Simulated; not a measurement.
Basis sets compared for NbS(OiPr)3 (C9H21NbO3S). Total charge 0; singlet. Geometry PBE-D4/def2-SVP. The program on 2 threads of AMD EPYC 7R13 on a shared host and a share (18 GiB) of an NVIDIA H100 80GB HBM3; times are rough, and most runs start from earlier orbitals.

```
atom   x (Å)   y (Å)   z (Å)
 Nb1   0.313  -0.159  -0.094
  S2  -1.724   0.495   0.368
  O3   0.457  -0.501  -1.947
  C4  -0.220  -0.442  -3.206
  C5  -0.606   1.003  -3.516
  C6  -1.417  -1.391  -3.193
  H7   0.519  -0.794  -3.961
  H8  -1.328   1.376  -2.760
  H9  -1.076   1.078  -4.517
 H10   0.288   1.658  -3.502
 H11  -1.093  -2.425  -2.960
 H12  -2.149  -1.069  -2.424
 H13  -1.922  -1.398  -4.180
 O14   0.703  -1.732   0.878
 C15   0.224  -2.652   1.864
 C16  -1.017  -3.370   1.339
 C17  -0.021  -1.917   3.180
 H18   1.044  -3.393   2.006
 H19  -1.834  -2.640   1.165
 H20  -1.371  -4.127   2.068
 H21  -0.796  -3.885   0.383
 H22   0.899  -1.400   3.517
 H23  -0.822  -1.160   3.049
 H24  -0.333  -2.625   3.974
 O25   1.523   1.208   0.397
 C26   1.653   2.519   0.952
 C27   1.128   2.526   2.386
 C28   0.949   3.532   0.052
 H29   2.747   2.735   0.961
 H30   0.044   2.288   2.396
 H31   1.274   3.521   2.854
 H32   1.659   1.772   3.001
 H33   1.354   3.487  -0.979
 H34  -0.139   3.315   0.013
 H35   1.089   4.563   0.435
```

In the def2 sets Nb takes a core potential, while STO-3G treats all electrons; there is no spin–orbit coupling. Single mean-field runs in def2-TZVP are fitted with def2-universal-jkfit.

STO-3G and 6-31G are all-electron sets without relativity, so their totals don't compare with the def2 sets.

Binding counts from free atoms (Nb sextet, S triplet, O triplet, C triplet, H doublet) in the same basis, without a counterpoise term.

```csv
level,functions,energy (Eh),HOMO (eV),LUMO (eV),binding per atom (eV),wall time
HF/STO-3G,117,-4679.9200,-5.79,6.40,3.81,2.4 s
PBE-D4/def2-SVP,322,-1035.2929,-5.92,-1.90,4.43,3.8 s
PBE0-D4/def2-SVP,322,-1035.3382,-7.13,-1.21,4.33,6 s
```

Task: Estimate the rows for HF/def2-TZVP, PBE-D4/def2-TZVP (with forces), PBE0-D4/def2-TZVP (with forces).

Result: 
```csv
level,functions,energy (Eh),HOMO (eV),LUMO (eV),binding per atom (eV),wall time
HF/def2-TZVP,575,-1031.9627,-9.63,2.25,3.08,2.8 s
PBE-D4/def2-TZVP (with forces),575,-1036.0843,-5.98,-2.03,4.37,7 s
PBE0-D4/def2-TZVP (with forces),575,-1036.1187,-7.14,-1.30,4.28,5.5 s
```
